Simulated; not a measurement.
The numbers below are computed, except where a source is named.
Cm XLV, 52 electrons, occupied as [Kr] 4d10 4f6. Level of theory: scalar-relativistic Kohn-Sham, r2SCAN, spin-polarised, spherical densities, finite nucleus; open shells are filled with parallel spins first (spin-orbit coupling, left out, can overturn this in heavy ions); meta-GGA in the generalised Kohn-Sham scheme; Fermi nuclear charge, rms radius 5.8153 fm (a radial shooting solver on a logarithmic mesh with Libxc functionals).

Radial electron density D(r) = 4 pi r^2 rho(r):

```
   r/bohr * D(r) (the largest magnitude, 191, reaches the edge; | marks zero)
 0.001362 |           *
 0.001731 |              *
   0.0022 |                  *
 0.002797 |                       *
 0.003556 |                             *
 0.004521 |                                  *
 0.005747 |                                     *
 0.007306 |                                       *
 0.009287 |                                       *
  0.01181 |                                     *
  0.01501 |                                  *
  0.01908 |                                   *
  0.02426 |                                         *
  0.03083 |                                                 *
   0.0392 |                                                      *
  0.04983 |                                                  *
  0.06335 |                                            *
  0.08053 |                                            *
   0.1024 |                                                  *
   0.1301 |                                               *
   0.1654 |                                 *
   0.2103 |                          *
   0.2674 |                              *
   0.3399 |                        *
   0.4321 |          *
   0.5493 | *
   0.6983 *
   0.8877 *
```

D(r) has 4 maxima, at r = 0.00785, 0.0398, 0.110, 0.274 bohr, and minima at 0.0161, 0.0709, 0.205 bohr, inside which lie 1.82, 10.86, 30.01 electrons.

Run time: the run behind this took 0.19 s of wall time on one thread (processor not recorded).
